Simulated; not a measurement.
Q: Species: Cm. Configuration: [Rn] 5f7 6d1 7s2. Method: Dirac Kohn-Sham, AM05, spin-unpolarised, spherical densities, point nucleus; open shells are shared between the two j in proportion to 2j + 1; computed with a radial shooting solver on a logarithmic mesh with Libxc functionals. Some entries of the table are withheld. Estimate them.

orbital  occ.  eigenvalue (eV)  r(max) (bohr)
1s1/2       2        -128555.2       0.007490
2s1/2       2        -24407.63        0.04541
2p1/2       2        -23560.85            (1)
2p3/2       4        -18821.81            (2)
3s1/2       2        -6246.977         0.1285
3p1/2       2        -5863.503         0.1187
3p3/2       4        -4759.278         0.1374
3d3/2       4        -4164.928         0.1052
3d5/2       6        -3946.575         0.1102
4s1/2       2        -1632.824         0.2854
4p1/2       2        -1458.332         0.2810
4p3/2       4        -1164.005         0.3169
4d3/2       4              (3)         0.3039
4d5/2       6              (4)         0.3140
4f5/2       6        -476.0238         0.2640
4f7/2       8        -461.6355         0.2684
5s1/2       2        -372.3226         0.5858
5p1/2       2        -302.3633         0.6001
5p3/2       4        -228.6847         0.6732
5d3/2       4        -126.8774         0.7191
5d5/2       6        -115.8882         0.7424
6s1/2       2         -55.8061          1.233
6p1/2       2         -35.1092          1.339
6p3/2       4         -23.1519          1.543
5f5/2       3          -7.4299         0.9106
5f7/2       4          -6.0314         0.9290
7s1/2       2              (5)          3.241
6d3/2     0.4              (6)          2.169
6d5/2     0.6              (7)          2.317

A: 
(1) 2p1/2 r(max) (bohr): 0.03201
(2) 2p3/2 r(max) (bohr): 0.04149
(3) 4d3/2 eigenvalue (eV): -890.1843
(4) 4d5/2 eigenvalue (eV): -836.9108
(5) 7s1/2 eigenvalue (eV): -4.4953
(6) 6d3/2 eigenvalue (eV): -2.3531
(7) 6d5/2 eigenvalue (eV): -1.7721

Cost: the run behind this needed 0.25 s of wall time on one thread (processor not recorded).
